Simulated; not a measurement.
`[NH2][Al]([OH])[CH]=O` + `C[SiH3]` → `[NH2][Al]([OH])[CH2][SiH3]` + `C=O`  (formal exchange of groups at the Al–C bond)

Computed with an electronic-structure code on PBE0-D4/def2-TZVP structures; ΔE is electronic, products minus reactants. CCSD(T)/CBS adds triple-zeta CCSD(T) − MP2 to the extrapolated MP2 energy (def2 sets, frozen cores). This one scheme is used for every species. Functionals use def2-TZVPP. Each species was taken in one conformer, which may not be the lowest.

Question: Is it downhill or uphill in electronic energy at CCSD(T)/CBS, and by how much? (Best estimate.)

Answer: the program gave: Downhill: ΔE = -0.30 eV.

Question: What do these levels give: BHLYP-D4, PBE0, r2SCAN0, RPA@PBE/def2-TZVPP, CCSD/def2-SVP, CCSD/CBS(def2)? (An estimate is asked.)

Answer: Computed: BHLYP-D4 -0.29, PBE0 -0.26, r2SCAN0 -0.29, RPA@PBE/def2-TZVPP -0.28, CCSD/def2-SVP -0.31, CCSD/CBS(def2) -0.29 eV.

Question: What do rigid-rotor, harmonic-oscillator terms from PBE0-D4/def2-TZVP frequencies (298.15 K, 1 bar) make of the CCSD(T)/CBS value? (An estimate is asked.)

Answer: Computed: ΔZPE = -0.02 eV, ΔH = -0.30 eV, ΔS = 4 J/(mol·K), ΔG = -0.31 eV. Modes under 50 cm⁻¹ make the entropy rough.

Largest T1 diagnostic among the species: 0.015.

From r2SCAN to r2SCAN0 (25 % exact exchange), in def2-TZVPP and without D4, ΔE moves by −0.03 eV. Leaving LDA and LC-ωPBE aside and taking each functional with its dispersion term where it has one, the values, not all of them listed here, spread over 0.13 eV, from PBE-QIDH to BLYP-D4. LDA lies −0.05 eV from PBE without D4. The D4 term adds −0.05 eV with B3LYP and −0.03 eV with PBE0; it sums over pairs of atoms, weighted by their polarisabilities, and B3LYP, whose exchange is more repulsive, gets the larger term.

B3LYP here is the variant with VWN-RPA as its local correlation; programs differ in this.

Wall times of runs on species here (4 to 13 atoms): BLYP-D4/def2-TZVPP single point (4 runs), 0.35 to 2.8 s each; PBE0-D4/def2-TZVPP single point (4 runs), 0.35 to 4 s each; CCSD(T)/def2-SVP single point (4 runs), 0.3 to 7 s each; LC-wPBE/def2-TZVPP single point (3 runs), 0.75 to 3.7 s each; CCSD(T)/def2-TZVPP single point (4 runs), 1 s to 4.3 min each; PBE0-D4/def2-TZVP vibrational analysis (4 runs), 4 s to 3.4 min each. They ran on 2 to 4 threads of various Arm Neoverse and Intel Xeon processors (where recorded). Some hosts were shared, so the times are rough. The program was a development build.
